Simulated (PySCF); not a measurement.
PySCF was given this input:
```python
from pyscf import gto, scf, dft

mol = gto.M(
    atom='''
N     0.00742982   -0.00202824    1.39890042
C    -0.00729504    0.00199145   -1.37352275
C     0.00593743    1.13226510    0.72050688
C     0.00169873   -1.13434967    0.71724306
C    -0.00577111   -1.19111707   -0.66858228
C    -0.00131259    1.19305082   -0.66514919
H    -0.01303551    0.00355852   -2.45435009
H     0.01080092    2.03373642    1.31980399
H     0.00318739   -2.03755505    1.31394154
H    -0.01026046   -2.14122739   -1.18042206
H    -0.00224565    2.14464139   -1.17425062
''',
    basis='sto-3g',
    verbose=4,
)

mf = dft.RKS(mol)
mf.xc = 'pbe0'
mf.kernel()
```

**Question.** What is the computed HOMO energy (PBE0/STO-3G run with PySCF)?

**Answer.** -4.79 eV

**Question.** Estimate the total energy that PBE0/STO-3G returns for this input.

**Answer.** -244.923525 Ha

**Question.** Predict the Mulliken (on the basis functions themselves) charges in atom order from PBE0/STO-3G.

**Answer.** N1 -0.24, C2 -0.08, C3 0.00, C4 0.00, C5 -0.09, C6 -0.09, H7 0.10, H8 0.10, H9 0.10, H10 0.10, H11 0.10

**Question.** Predict the number of basis functions from PBE0/STO-3G.

**Answer.** 35

**Question.** Predict the HOMO-LUMO gap from PBE0/STO-3G.

**Answer.** 6.92 eV

**Question.** What nuclear repulsion energy does PBE0/STO-3G give?

**Answer.** 207.5723 Eh
